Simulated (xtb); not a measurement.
xtb input (GFN2-xTB):

```bash
xtb mol.xyz --gfn 2 --sp --chrg 1 --uhf 1
```
mol.xyz:
```
2

Cl    -0.00000000    -0.00000000    -1.70646592
I      0.00000000     0.00000000     0.54735699
```

Output:

```
-----------------------------------------------------------
     |                   =====================                   |
     |                           x T B                           |
     |                   =====================                   |
     |                         S. Grimme                         |
     |          Mulliken Center for Theoretical Chemistry        |
     |                    University of Bonn                     |
      -----------------------------------------------------------

   xtb is free software: you can redistribute it and/or modify it under
   the terms of the GNU Lesser General Public License as published by
   the Free Software Foundation, either version 3 of the License, or
   (at your option) any later version.

   xtb is distributed in the hope that it will be useful,
   but WITHOUT ANY WARRANTY; without even the implied warranty of
   MERCHANTABILITY or FITNESS FOR A PARTICULAR PURPOSE.  See the
   GNU Lesser General Public License for more details.

   Cite this work as:
   * C. Bannwarth, E. Caldeweyher, S. Ehlert, A. Hansen, P. Pracht,
     J. Seibert, S. Spicher, S. Grimme, WIREs Comput. Mol. Sci., 2020, 11,
     e01493. DOI: 10.1002/wcms.1493

   for GFN2-xTB:
   * C. Bannwarth, S. Ehlert and S. Grimme., J. Chem. Theory Comput., 2019,
     15, 1652-1671. DOI: 10.1021/acs.jctc.8b01176
   for GFN1-xTB:
   * S. Grimme, C. Bannwarth, P. Shushkov, J. Chem. Theory Comput., 2017,
     13, 1989-2009. DOI: 10.1021/acs.jctc.7b00118
   for GFN0-xTB:
   * P. Pracht, E. Caldeweyher, S. Ehlert, S. Grimme, ChemRxiv, 2019, preprint.
     DOI: 10.26434/chemrxiv.8326202.v1
   for GFN-FF:
   * S. Spicher and S. Grimme, Angew. Chem. Int. Ed., 2020, 59, 15665-15673.
     DOI: 10.1002/anie.202004239

   for ALPB and GBSA implicit solvation:
   * S. Ehlert, M. Stahn, S. Spicher, S. Grimme, J. Chem. Theory Comput.,
     2021, 17, 4250-4261. DOI: 10.1021/acs.jctc.1c00471

   for ddCOSMO and CPCM-X implicit solvation:
   * M. Stahn, S. Ehlert, S. Grimme, J. Phys. Chem. A,
     2023, XX, XXXX-XXXX. DOI: 10.1021/acs.jpca.3c04382

   for DFT-D4:
   * E. Caldeweyher, C. Bannwarth and S. Grimme, J. Chem. Phys., 2017,
     147, 034112. DOI: 10.1063/1.4993215
   * E. Caldeweyher, S. Ehlert, A. Hansen, H. Neugebauer, S. Spicher,
     C. Bannwarth and S. Grimme, J. Chem. Phys., 2019, 150, 154122.
     DOI: 10.1063/1.5090222
   * E. Caldeweyher, J.-M. Mewes, S. Ehlert and S. Grimme, Phys. Chem. Chem. Phys.
     2020, 22, 8499-8512. DOI: 10.1039/D0CP00502A

   for sTDA-xTB:
   * S. Grimme and C. Bannwarth, J. Chem. Phys., 2016, 145, 054103.
     DOI: 10.1063/1.4959605

   in the mass-spec context:
   * V. Asgeirsson, C. Bauer and S. Grimme, Chem. Sci., 2017, 8, 4879.
[...]
         5        2.0000           -0.7836070             -21.3230
         6        1.5000           -0.7187660             -19.5586
         7        1.5000           -0.7187660             -19.5586 (HOMO)
         8                         -0.5924502             -16.1214 (LUMO)
         9                         -0.3306478              -8.9974
        10                         -0.3306478              -8.9974
        11                         -0.3030563              -8.2466
        12                         -0.3030563              -8.2466
       ...                                ...                  ...
        18                          0.2226275               6.0580
      -------------------------------------------------------------
                  HL-Gap            0.1263158 Eh            3.4372 eV
             Fermi-level           -0.6871871 Eh          -18.6993 eV

 SCC (total)                   0 d,  0 h,  0 min,  0.004 sec
 SCC setup                      ...        0 min,  0.000 sec (  3.716%)
 Dispersion                     ...        0 min,  0.000 sec (  0.890%)
 classical contributions        ...        0 min,  0.000 sec (  0.608%)
 integral evaluation            ...        0 min,  0.001 sec ( 16.344%)
 iterations                     ...        0 min,  0.002 sec ( 60.636%)
 molecular gradient             ...        0 min,  0.001 sec ( 14.834%)
 printout                       ...        0 min,  0.000 sec (  2.651%)

         :::::::::::::::::::::::::::::::::::::::::::::::::::::
         ::                     SUMMARY                     ::
         :::::::::::::::::::::::::::::::::::::::::::::::::::::
         :: total energy              -7.798422206584 Eh    ::
         :: gradient norm              0.008624815365 Eh/a0 ::
         :: HOMO-LUMO gap              3.437229029454 eV    ::
         ::.................................................::
         :: SCC energy                -7.802178589934 Eh    ::
         :: -> isotropic ES            0.141974221557 Eh    ::
         :: -> anisotropic ES          0.000800174706 Eh    ::
         :: -> anisotropic XC         -0.001420988560 Eh    ::
         :: -> dispersion             -0.000900617821 Eh    ::
         :: repulsion energy           0.003756383350 Eh    ::
         :: add. restraining           0.000000000000 Eh    ::
         :: total charge               1.000000000000 e     ::
         :::::::::::::::::::::::::::::::::::::::::::::::::::::

           -------------------------------------------------
          |                Property Printout                |
           -------------------------------------------------

    * Orbital Energies and Occupations

         #    Occupation            Energy/Eh            Energy/eV
      -------------------------------------------------------------
         1        2.0000           -1.3271479             -36.1135
         2        2.0000           -1.0446685             -28.4269
         3        2.0000           -0.8238699             -22.4186
         4        2.0000           -0.7836070             -21.3230
         5        2.0000           -0.7836070             -21.3230
         6        1.5000           -0.7187660             -19.5586
         7        1.5000           -0.7187660             -19.5586 (HOMO)
         8                         -0.5924502             -16.1214 (LUMO)
         9                         -0.3306478              -8.9974
        10                         -0.3306478              -8.9974
        11                         -0.3030563              -8.2466
        12                         -0.3030563              -8.2466
        13                         -0.2919465              -7.9443
Note: The following floating-point exceptions are signalling: IEEE_UNDERFLOW_FLAG IEEE_DENORMAL
normal termination of xtb
        14                         -0.2919465              -7.9443
        15                         -0.2796560              -7.6098
        16                         -0.2738208              -7.4510
        17                         -0.2738208              -7.4510
        18                          0.2226275               6.0580
      -------------------------------------------------------------
                  HL-Gap            0.1263158 Eh            3.4372 eV
             Fermi-level           -0.6871871 Eh          -18.6993 eV

     #   Z          covCN         q      C6AA      α(0)
     1  17 Cl       0.907     0.470    86.196    14.204
     2  53 I        0.907     0.530   335.411    31.615

 Mol. C6AA /au·bohr⁶  :        759.823756
 Mol. C8AA /au·bohr⁸  :      55341.195967
 Mol. α(0) /au        :         45.818978

Wiberg/Mayer (AO) data.
largest (>0.10) Wiberg bond orders for each atom

 ---------------------------------------------------------------------------
     #   Z sym  total        # sym  WBO       # sym  WBO       # sym  WBO
 ---------------------------------------------------------------------------
     1  17 Cl   1.521 --     2 I    1.521
     2  53 I    1.521 --     1 Cl   1.521
 ---------------------------------------------------------------------------

Topologies differ in total number of bonds
Writing topology from bond orders to xtbtopo.mol

molecular dipole:
                 x           y           z       tot (Debye)
 q only:        0.000       0.000      -0.966
   full:       -0.000       0.000      -1.480       3.761
molecular quadrupole (traceless):
                xx          xy          yy          xz          yz          zz
 q only:       -2.726       0.000      -2.726       0.000       0.000       5.453
  q+dip:       -3.222       0.000      -3.222      -0.000       0.000       6.444
   full:       -3.641       0.000      -3.641       0.000       0.000       7.282

           -------------------------------------------------
          | TOTAL ENERGY               -7.798422206584 Eh   |
          | GRADIENT NORM               0.008624815365 Eh/α |
          | HOMO-LUMO GAP               3.437229029454 eV   |
           -------------------------------------------------

------------------------------------------------------------------------
------------------------------------------------------------------------
 total:
 SCF:
```
